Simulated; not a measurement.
Values are calculated unless marked as measured or tabulated.
The nobelium ion No70+, 32 electrons, occupied as [Ar] 3d10 4s2 4p2.

Code: a radial shooting solver on a logarithmic mesh with Libxc functionals. Model: scalar-relativistic Kohn-Sham, SCAN, spin-polarised, spherical densities, finite nucleus; open shells are filled with parallel spins first (spin-orbit coupling, left out, can overturn this in heavy ions); meta-GGA in the generalised Kohn-Sham scheme; Fermi nuclear charge, rms radius 5.9 fm (estimated from 0.836 A^(1/3) + 0.57 fm).

Energy parts (hartree):
total: -32002.9299
kinetic: 40532.8836
electron-nucleus: -76854.2379
Hartree: 4702.0914
exchange-correlation: -383.6670

Orbitals (lengths in bohr, moments of r in powers of bohr; <r^-3> diverges for s and p1/2; r(max) is where P^2 peaks):
orbital  occ.  eigenvalue (hartree)  <r^-3>       <r^4>    r(max)
1s up       1             -5689.094       -   1.106e-07  0.006631
1s down     1             -5688.956       -   1.106e-07  0.006631
2s up       1             -1247.112       -  0.00001418   0.04078
2s down     1             -1247.022       -  0.00001418   0.04078
2p up       3             -1027.512   75120  0.00001454   0.03606
2p down     3             -1027.380   75110  0.00001454   0.03607
3s up       1             -443.6508       -   0.0004657    0.1155
3s down     1             -443.5379       -   0.0004653    0.1155
3p up       3             -382.9573   19890   0.0005891    0.1205
3p down     3             -382.8246   19880   0.0005877    0.1205
3d up       5             -340.4591    1995   0.0004448   0.09870
3d down     5             -340.2970    1996   0.0004437   0.09872
4s up       1             -218.0763       -    0.006386    0.2436
4s down     1             -217.2053       -    0.006369    0.2432
4p up       2             -195.3678    7211    0.008190    0.2592

The highest occupied level is 4p up at -5316.2 eV. Spin moment in Bohr magnetons: 2. For comparison, the ionisation energy in NIST's Atomic Spectra Database is 5750 eV (theoretical). In exact Kohn-Sham theory the highest level is minus the ionisation energy, but local and semilocal functionals leave it too shallow, through self-interaction and a potential that decays too fast; potentials with the right tail come closer. Summed over all electrons, <r^2> = 0.6253 bohr^2, which gives a Langevin (diamagnetic) susceptibility term of -0.495 x 10^-6 cm^3/mol. The density falls to 0.001 e/bohr^3 at r = 0.66 bohr. The spin density at the nucleus is -115.8 e/bohr^3 (1s -161.5, 2s 109.4, 3s 299.7, 4s -363.3).

Empty levels of this run are not shown, since the potential may be unsettled where no density lies.

Time and hardware: the run behind this took 0.25 s (wall time) on one thread (processor not recorded).
